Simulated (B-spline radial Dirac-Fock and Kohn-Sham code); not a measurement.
The computed values come from a radial B-spline solver: Dirac-Fock ΔSCF + Breit + QED. Free neutral atoms.

**Question.** Order these X-ray lines by photon energy, lowest first.
A. Bk Kβ2'
B. Os Kβ1
C. Tl Kβ2''
D. At Kα1
E. Cm Kβ1
F. Es Kβ3

**Answer.** B (71404.4 eV), D (81512.1 eV), C (84797.3 eV), E (123382.7 eV), A (130295.1 eV), F (131826.0 eV).
